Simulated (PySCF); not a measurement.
**C2H12Si4**

C2H12Si4 is a small molecule, neutral, singlet. The structure, one conformer, was relaxed in the gas phase by PBE0-D3(BJ)/def2-SVP. No frequency run checks that it is a minimum.

SMILES: C=C[Si]([SiH3])([SiH3])[SiH3]

Coordinates in Å:
```
Si1    -1.281   -0.484    2.044
Si2    -0.100    0.106    0.103
Si3    -0.905    2.193   -0.608
Si4    -0.545   -1.479   -1.565
C5      1.739    0.216    0.469
C6      2.686   -0.500   -0.150
H7     -2.751   -0.473    1.764
H8     -0.998    0.495    3.140
H9     -0.890   -1.850    2.509
H10    -2.384    2.121   -0.823
H11    -0.625    3.239    0.425
H12    -0.252    2.601   -1.891
H13     0.136   -1.113   -2.847
H14    -0.077   -2.839   -1.150
H15    -2.020   -1.532   -1.805
H16     2.053    0.924    1.248
H17     3.747   -0.394    0.101
H18     2.449   -1.225   -0.937
```

Shieldings: GIAO PBE0/pcSseg-1. Shifts are against computed references at the same level: C TMS (σ 184.4 ppm), H TMS (σ 31.27 ppm), Si TMS (σ 352.0 ppm). Core levels by delta-SCF with SCAN, pcX-2 on the ionised atom and pcseg-1 elsewhere, spin-free X2C (2p3/2 is the spin-free 2p value less a third of a first-order spin-orbit splitting); from the vacuum level, for chosen atoms.

**Question.** Give the NMR and core-level values of the distinct atoms.

**Answer.** 
| atoms | bonded to | σ (ppm) | δ (ppm) | core level (eV) |
| --- | --- | --- | --- | --- |
| Si1 Si3 | 1 Si + 3 H | 452.8 | -100.8 | 2p3/2 106.26 |
| Si2 | 1 C + 3 Si | 441.8 | -89.8 | 2p3/2 105.76 |
| Si4 | 1 Si + 3 H | 457.8 | -105.8 | 2p3/2 106.33 |
| C5 | 1 C + 1 Si + 1 H | 45.5 | 138.9 | 1s 290.06 |
| C6 | 1 C + 2 H | 38.7 | 145.7 | 1s 290.19 |
| H7 H8 H9 | 1 Si | 27.61 | 3.66 | - |
| H10 H11 H12 | 1 Si | 27.61 | 3.66 | - |
| H13 H14 H15 | 1 Si | 27.54 | 3.72 | - |
| H16 | 1 C | 24.91 | 6.35 | - |
| H17 | 1 C | 24.97 | 6.30 | - |
| H18 | 1 C | 25.13 | 6.14 | - |

Values are those of this one static structure, with the three H of a rotating XH3 group averaged; atoms that internal rotation interchanges would show their mean in an NMR spectrum.

The core-hole states of C5, C6 are spin-contaminated (⟨S²⟩ 0.83, 0.79 against 0.75 for a pure doublet), so those values and differences from them are less sure.

**Question.** Which of Si1, Si2, Si4 holds its core electrons tightest, and by how much against the loosest?

**Answer.** Si4 (bonded to 1 Si + 3 H), by 0.57 eV over Si2 (bonded to 1 C + 3 Si).

**Question.** By CAM-B3LYP/def2-SVPD (TDDFT singlets, Tamm-Dancoff triplets, ionisation by delta-SCF), where does absorption start, and what does vertical ionisation take?

**Answer.** The lowest singlet lies at 6.23 eV (f 0.229), the lowest triplet at 4.10 eV; vertical ionisation takes 9.15 eV.

The 3 runs behind this took 2.8 min in all, one thread each of Intel Xeon 6975P-C on a shared host, launched as `OMP_NUM_THREADS=1 python cluster_run.py task.json out`.
